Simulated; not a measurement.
The numbers below are computed, except where a source is named.
All-electron atom: Cm XIII in [Hg] 5f2 6p2. Level of theory: scalar-relativistic Kohn-Sham, PBE, spin-polarised, spherical densities, finite nucleus; open shells are filled with parallel spins first (spin-orbit coupling, left out, can overturn this in heavy ions); Fermi nuclear charge, rms radius 5.8153 fm (a radial shooting solver on a logarithmic mesh with Libxc functionals).

X-ray form factor f0, the Fourier transform of the density (f0(0) = 84):

sin(theta)/lambda (1/angstrom)  f0 (electrons)
0.05                                    83.551
0.1                                     82.243
0.15                                    80.181
0.2                                     77.523
0.25                                    74.448
0.3                                     71.137
0.4                                     64.394
0.5                                     58.124
0.6                                     52.636
0.8                                     43.883
1                                       37.322
1.25                                    31.041
1.5                                     26.044
2                                       18.851

The calculation behind this took 0.29 s on one thread (processor not recorded).
